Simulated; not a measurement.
Consider the ligand exchange at a Zn–Cl bond: `C[O][Zn][Cl]` + NH₃ → `C[O][Zn][NH2]` + HCl.

Computed with an electronic-structure code on PBE0-D4/def2-TZVP structures; ΔE is electronic, products minus reactants. CBS: MP2 limit from def2 TZ/QZ plus the TZ coupled-cluster correction, frozen cores. This one scheme is used for every species. Functionals use def2-TZVPP. Scalar relativity is left out up to krypton. Each species was taken in one conformer, which may not be the lowest.

`C[O][Zn][Cl]`:

Cartesian coordinates in Å:
```
C -0.725 -0.255 -0.806
O 0.418 -0.655 -0.099
Zn 1.206 0.232 1.205
Cl 2.246 1.158 2.755
H -0.957 -1.026 -1.548
H -1.606 -0.144 -0.161
H -0.581 0.690 -1.346
```

NH₃:

```xyz
4

N    -0.268    0.030    0.083
H     0.087    0.870   -0.358
H     0.346   -0.178    0.861
H    -0.165   -0.722   -0.586
```

`C[O][Zn][NH2]`:

```xyz
9

C     0.538   -1.853    0.227
O    -0.313   -1.032   -0.520
Zn   -0.473    0.722   -0.365
N    -0.816    2.498   -0.400
H     1.600   -1.602    0.094
H     0.406   -2.890   -0.103
H     0.323   -1.824    1.304
H    -0.046    3.093   -0.676
H    -1.220    2.888    0.440
```

HCl:

Cartesian coordinates in Å:
```
Cl -0.286 0.086 0.565
H 0.286 -0.086 -0.565
```

| species | PBE energy (Eh) |
| --- | --- |
| `C[O][Zn][Cl]` | -2354.25860 |
| NH₃ | -56.51059 |
| `C[O][Zn][NH2]` | -1950.10056 |
| HCl | -460.62738 |

**Question.** Work out ΔE.

**Answer.** ΔE = (-1950.10056) + (-460.62738) − (-2354.25860) − (-56.51059) = 0.04125 Eh = +1.12 eV. CCSD(T)/CBS gives +1.24 eV.

Largest T1 diagnostic among the species: 0.016.

In def2-TZVPP, CCSD(T) changes the Hartree–Fock value by −0.36 eV (the triples alone add −0.04 eV) and MP2 changes it by −0.38 eV. From PBE to PBE0 (25 % exact exchange), in def2-TZVPP and without D4, ΔE moves by +0.10 eV. Leaving LDA and LC-ωPBE aside and taking each functional with its dispersion term where it has one, the values, not all of them listed here, spread over 0.21 eV, from BLYP-D4 to BHLYP-D4. LDA lies −0.09 eV from PBE without D4.

Wall-clock times of runs on species here (2 to 9 atoms): BLYP-D4/def2-TZVPP single point (4 runs), 0.2 to 1.2 s each; PBE0-D4/def2-TZVPP single point (4 runs), 0.2 to 3.1 s each; LC-wPBE/def2-TZVPP single point (3 runs), 0.75 to 1.6 s each; BHLYP-D4/def2-TZVPP single point (4 runs), 0.25 to 1.9 s each; PBE0-D4/def2-TZVP relaxation (4 runs), 0.65 to 25 s each; PBE0-D4/def2-TZVP vibrational analysis (4 runs), 1.5 to 68 s each. They ran on 2 to 4 threads of various AMD EPYC processors (where recorded). Some hosts were shared, so the times are rough. The program was a development build.
